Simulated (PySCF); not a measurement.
PySCF input (M06-2X/def2-TZVPD):

```python
from pyscf import gto, scf, dft

mol = gto.M(
    atom='''
    Bi    0.00000000   -0.00000000   -0.00000000
    H    -0.00119215   -0.01758481    1.86604734
    H     0.00119215    0.01758481   -1.86604734
    H     1.79921888   -0.00095285    0.00114048
    H    -0.89879359    1.55857681    0.01411314
    H    -0.90042529   -1.55762396   -0.01525362
    ''',
    basis='def2-tzvpd',
    ecp='def2-tzvp',
    charge=-1,
    spin=1,
    verbose=4,
)

mf = dft.UKS(mol, xc='m062x').density_fit(auxbasis='def2-universal-jkfit')
mf.grids.level = 4
mf.conv_tol = 1e-9
mf.max_cycle = 100
mf.max_memory = 1500
mf.kernel()
if not mf.converged:
    mf = mf.newton()
    mf.kernel(mf.make_rdm1())
for _ in range(2):
    mo, _, stable, _ = mf.stability(return_status=True)
    if stable:
        break
    mf.kernel(mf.make_rdm1(mo, mf.mo_occ))
mf.analyze()
```

Output:

```
ECP def2-tzvp not found for  H
PySCF version 2.14.0

[INPUT] verbose = 4
[INPUT] num. atoms = 6
[INPUT] num. electrons = 29
[INPUT] charge = -1
[INPUT] spin (= nelec alpha-beta = 2S) = 1
[INPUT] symmetry False subgroup None
[INPUT] Mole.unit = angstrom
[INPUT] Symbol           X                Y                Z      unit          X                Y                Z       unit  Magmom
[INPUT]  1 Bi     0.000000000000   0.000000000000   0.000000000000 AA    0.000000000000   0.000000000000   0.000000000000 Bohr   0.0
[INPUT]  2 H     -0.001192150000  -0.017584810000   1.866047340000 AA   -0.002252836999  -0.033230474853   3.526318408073 Bohr   0.0
[INPUT]  3 H      0.001192150000   0.017584810000  -1.866047340000 AA    0.002252836999   0.033230474853  -3.526318408073 Bohr   0.0
[INPUT]  4 H      1.799218880000  -0.000952850000   0.001140480000 AA    3.400030921347  -0.001800625538   0.002155194851 Bohr   0.0
[INPUT]  5 H     -0.898793590000   1.558576810000   0.014113140000 AA   -1.698473727615   2.945283314998   0.026669969358 Bohr   0.0
[INPUT]  6 H     -0.900425290000  -1.557623960000  -0.015253620000 AA   -1.701557193732  -2.943482689460  -0.028825164208 Bohr   0.0

nuclear repulsion = 35.2141578961571
number of shells = 43
number of NR pGTOs = 152
number of NR cGTOs = 101
basis = def2-tzvpd
ecp = def2-tzvp

******** <class 'pyscf.df.df_jk.DFUKS'> ********
method = DFUKS
initial guess = minao
damping factor = 0
level_shift factor = 0
DIIS = <class 'pyscf.scf.diis.CDIIS'>
diis_start_cycle = 1
diis_space = 8
diis_damp = 0
SCF conv_tol = 1e-09
SCF conv_tol_grad = None
SCF max_cycles = 100
direct_scf = False
number electrons alpha = 15  beta = 14
XC library pyscf.dft.libxc version 7.1.2
    S. Lehtola, C. Steigemann, M. J. T. Oliveira, and M. A. L. Marques,  SoftwareX 7, 1–5 (2018)
XC functionals = m062x
    Y. Zhao and D. G. Truhlar,  Theor. Chem. Acc. 120, 215 (2008)
    Y. Zhao and D. G. Truhlar,  Theor. Chem. Acc. 120, 215 (2008)
radial grids:
    Treutler-Ahlrichs [JCP 102, 346 (1995); DOI:10.1063/1.469408] (M4) radial grids

becke partition: Becke, JCP 88, 2547 (1988); DOI:10.1063/1.454033
pruning grids: <function nwchem_prune>
grids dens level: 4
symmetrized grids: False
atomic radii adjust function: <function treutler_atomic_radii_adjust>
small_rho_cutoff = 0
Set gradient conv threshold to 3.16228e-05
tot grids = 112456
******** <class 'pyscf.df.df.DF'> ********
auxbasis = def2-universal-jkfit
init E= -182.308486781112
  alpha nocc = 15  HOMO = -0.508139675655236  LUMO = -0.421010120893886
  beta  nocc = 14  HOMO = -0.608311494580713  LUMO = -0.508139675655237
[...]
  beta  nocc = 14  HOMO = -0.0679295590816373  LUMO = 0.0883568388564893
  HOMO = 0.0070147302311  LUMO = 0.0883568388565  gap/eV = 2.21343
Extra cycle  E= -217.306465633605  delta_E= -9.33e-11  |g|= 5.4e-06  |ddm|= 6.48e-05
converged SCF energy = -217.306465633605  <S^2> = 0.7527628  2S+1 = 2.0027609
uhf_internal: lowest eigs of H = [0.09953534 0.09956903 0.14483177]
<class 'pyscf.df.df_jk.DFUKS'> wavefunction is stable in the internal stability analysis
**** SCF Summaries ****
Total Energy =                        -217.306465633605370
Nuclear Repulsion Energy =              35.214157896157054
One-electron Energy =                 -450.733081280335966
Two-electron Energy =                  198.212457750573549
Two-electron Coulomb Energy =          217.116016795504777
DFT Exchange-Correlation Energy =      -18.903559044931221
HOMO-LUMO gap [eV] =                     2.213431517486375
**** MO energy ****
                             alpha | beta                alpha | beta
MO #1   energy= -6.01561190013361  | -6.01327658006184  occ= 1 | 1
MO #2   energy= -3.71196980434644  | -3.71071629097411  occ= 1 | 1
MO #3   energy= -3.71196953659415  | -3.710716035476    occ= 1 | 1
MO #4   energy= -3.70760206797138  | -3.70618141708845  occ= 1 | 1
MO #5   energy= -1.00637480965037  | -1.00199696761567  occ= 1 | 1
MO #6   energy= -1.00569787645221  | -1.00116607146295  occ= 1 | 1
MO #7   energy= -1.00569775259003  | -1.00116594845002  occ= 1 | 1
MO #8   energy= -0.996289388283606 | -0.991377659688761 occ= 1 | 1
MO #9   energy= -0.996289253511987 | -0.991377248286542 occ= 1 | 1
MO #10  energy= -0.548910507935256 | -0.526088897491089 occ= 1 | 1
MO #11  energy= -0.236358929024642 | -0.221136377054797 occ= 1 | 1
MO #12  energy= -0.236357080377984 | -0.221134905497757 occ= 1 | 1
MO #13  energy= -0.231085060048313 | -0.218229675402666 occ= 1 | 1
MO #14  energy= -0.0834116666926192 | -0.0679295590816373 occ= 1 | 1
MO #15  energy= 0.007014730231095  | 0.0883568388564893 occ= 1 | 0
MO #16  energy= 0.176890159418049  | 0.150564836460403  occ= 0 | 0
MO #17  energy= 0.17689337939307   | 0.150565812221652  occ= 0 | 0
MO #18  energy= 0.214965298904442  | 0.161278174488567  occ= 0 | 0
MO #19  energy= 0.214965407607663  | 0.16128364857486   occ= 0 | 0
MO #20  energy= 0.224161963031254  | 0.172892518861512  occ= 0 | 0
MO #21  energy= 0.224163499904883  | 0.172896567608215  occ= 0 | 0
MO #22  energy= 0.224164411285236  | 0.178223214461378  occ= 0 | 0
MO #23  energy= 0.234068548848989  | 0.205872361861142  occ= 0 | 0
MO #24  energy= 0.282631219153574  | 0.229652555147324  occ= 0 | 0
MO #25  energy= 0.283091103335168  | 0.27352469315505   occ= 0 | 0
MO #26  energy= 0.318144696669695  | 0.27875878420877   occ= 0 | 0
MO #27  energy= 0.318150001444198  | 0.27876378564826   occ= 0 | 0
MO #28  energy= 0.366741176126935  | 0.32744519199389   occ= 0 | 0
MO #29  energy= 0.376171693178933  | 0.339894514175273  occ= 0 | 0
MO #30  energy= 0.381492119096963  | 0.343253769507799  occ= 0 | 0
MO #31  energy= 0.381494276851344  | 0.343255068030864  occ= 0 | 0
MO #32  energy= 0.392470190395751  | 0.361739104674816  occ= 0 | 0
MO #33  energy= 0.392477092014618  | 0.361742259754707  occ= 0 | 0
MO #34  energy= 0.460778554863493  | 0.417474057659512  occ= 0 | 0
MO #35  energy= 0.460936621446525  | 0.417478078700339  occ= 0 | 0
MO #36  energy= 0.46094387115443   | 0.417523890799371  occ= 0 | 0
MO #37  energy= 0.489389860047786  | 0.436137588550823  occ= 0 | 0
MO #38  energy= 0.489389881041898  | 0.43614033791453   occ= 0 | 0
MO #39  energy= 0.489955746212685  | 0.453161003159587  occ= 0 | 0
MO #40  energy= 0.52534665420445   | 0.48321341618376   occ= 0 | 0
MO #41  energy= 0.545829801456394  | 0.504063547106051  occ= 0 | 0
MO #42  energy= 0.545830830750976  | 0.504067137384011  occ= 0 | 0
MO #43  energy= 0.584358200532598  | 0.54896208969579   occ= 0 | 0
MO #44  energy= 0.59256063523474   | 0.569088566021866  occ= 0 | 0
MO #45  energy= 0.592569735791514  | 0.569090551297877  occ= 0 | 0
MO #46  energy= 0.626270722513755  | 0.58512586216268   occ= 0 | 0
MO #47  energy= 0.626274489855964  | 0.585127264154626  occ= 0 | 0
MO #48  energy= 0.689926414252469  | 0.650854550980623  occ= 0 | 0
MO #49  energy= 0.720201951011668  | 0.679822622136752  occ= 0 | 0
MO #50  energy= 0.739288802209508  | 0.716029840247739  occ= 0 | 0
MO #51  energy= 0.739303143094805  | 0.716040449812251  occ= 0 | 0
MO #52  energy= 0.796883946203043  | 0.770325875788439  occ= 0 | 0
MO #53  energy= 0.890466129527272  | 0.885515881434388  occ= 0 | 0
MO #54  energy= 0.922383684680214  | 0.917849483589314  occ= 0 | 0
MO #55  energy= 0.922390874842237  | 0.917858199587024  occ= 0 | 0
MO #56  energy= 0.964883301876434  | 0.947167706272504  occ= 0 | 0
MO #57  energy= 0.999670953745701  | 0.992776693474703  occ= 0 | 0
MO #58  energy= 0.999674940848693  | 0.992780641340818  occ= 0 | 0
MO #59  energy= 1.08104266683396   | 1.07251241042955   occ= 0 | 0
MO #60  energy= 1.17036966865488   | 1.16470939612861   occ= 0 | 0
MO #61  energy= 1.27715052508876   | 1.27069233063048   occ= 0 | 0
MO #62  energy= 1.27715351978299   | 1.27069272244021   occ= 0 | 0
MO #63  energy= 1.28744922293034   | 1.28707565251968   occ= 0 | 0
MO #64  energy= 1.48800333728934   | 1.48473345703833   occ= 0 | 0
MO #65  energy= 1.48800805145739   | 1.48473589794525   occ= 0 | 0
MO #66  energy= 1.50319585991887   | 1.49000233641296   occ= 0 | 0
MO #67  energy= 1.50319827147462   | 1.49001456114526   occ= 0 | 0
MO #68  energy= 1.554073180509     | 1.53922831369013   occ= 0 | 0
MO #69  energy= 1.77086890378689   | 1.75877726806273   occ= 0 | 0
MO #70  energy= 1.77089911001926   | 1.75878430286915   occ= 0 | 0
MO #71  energy= 1.83844410343121   | 1.8257908849765    occ= 0 | 0
MO #72  energy= 1.83847663456121   | 1.82579889502866   occ= 0 | 0
MO #73  energy= 1.88518470599027   | 1.87261743079559   occ= 0 | 0
MO #74  energy= 1.89658479751535   | 1.88662562748817   occ= 0 | 0
MO #75  energy= 1.89658548110377   | 1.88663008729598   occ= 0 | 0
MO #76  energy= 1.89925364883199   | 1.89185387871659   occ= 0 | 0
MO #77  energy= 1.98058112884522   | 1.97098866842457   occ= 0 | 0
MO #78  energy= 1.98062353903652   | 1.97099054981548   occ= 0 | 0
MO #79  energy= 2.12517391383554   | 2.09525842916712   occ= 0 | 0
MO #80  energy= 2.22781629770031   | 2.20431516932572   occ= 0 | 0
MO #81  energy= 2.2934112089564    | 2.26574507286519   occ= 0 | 0
MO #82  energy= 2.29344708243088   | 2.26580273443548   occ= 0 | 0
MO #83  energy= 2.35613914377165   | 2.34167247586431   occ= 0 | 0
MO #84  energy= 2.39773698617203   | 2.38847410442828   occ= 0 | 0
MO #85  energy= 2.39776712787972   | 2.38848847838652   occ= 0 | 0
MO #86  energy= 2.54285130818267   | 2.52740469615932   occ= 0 | 0
MO #87  energy= 2.54285250554257   | 2.52741536773388   occ= 0 | 0
MO #88  energy= 2.55331584722797   | 2.53913337142813   occ= 0 | 0
MO #89  energy= 2.69328354765921   | 2.71874899640429   occ= 0 | 0
MO #90  energy= 2.73352042348391   | 2.75102596205448   occ= 0 | 0
MO #91  energy= 2.77371516957033   | 2.78482694994487   occ= 0 | 0
MO #92  energy= 2.85788348264451   | 2.90292541244559   occ= 0 | 0
MO #93  energy= 2.85797186344567   | 2.90307569960715   occ= 0 | 0
MO #94  energy= 3.13224050725206   | 3.12536135695415   occ= 0 | 0
MO #95  energy= 3.14091584447729   | 3.13167468953361   occ= 0 | 0
MO #96  energy= 3.90496035576828   | 3.89208123675023   occ= 0 | 0
MO #97  energy= 35.580689474119    | 35.5812611507446   occ= 0 | 0
MO #98  energy= 35.5927048557665   | 35.5932867497108   occ= 0 | 0
MO #99  energy= 35.5927050360199   | 35.5932867771644   occ= 0 | 0
MO #100 energy= 36.164962940561    | 36.1662142588579   occ= 0 | 0
MO #101 energy= 120.027783099972   | 120.019934471491   occ= 0 | 0

To work with the spin densities directly, `use mulliken_meta_spin()` only printing them here.

[...]
```
